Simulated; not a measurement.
Species: H$_{6}$S (a hypothetical molecule, octahedral), charge 0, multiplicity 1. SMILES: [H][S@OH27]([H])([H])([H])([H])[H]

Atoms: S1, H2, H3, H4, H5, H6, H7. Bonds: S1-H2, S1-H3, S1-H4, S1-H5, S1-H6, S1-H7.

Optimised bond lengths (Å) and angles (degrees) at several levels: SVWN5/def2-TZVP with the program; B3LYP-D3(BJ)/def2-TZVP with the program; wB97X-V/def2-TZVP with the program.

```tsv
coordinate	SVWN5/def2-TZVP	B3LYP-D3(BJ)/def2-TZVP	wB97X-V/def2-TZVP
S1-H2	…	1.414	1.407
H2-S1-H3	180.0	180.0	180.0
H2-S1-H4	90.0	90.0	90.0
```

Question: Fill in the missing entry.

Answer: 
- S1-H2, SVWN5/def2-TZVP: 1.433
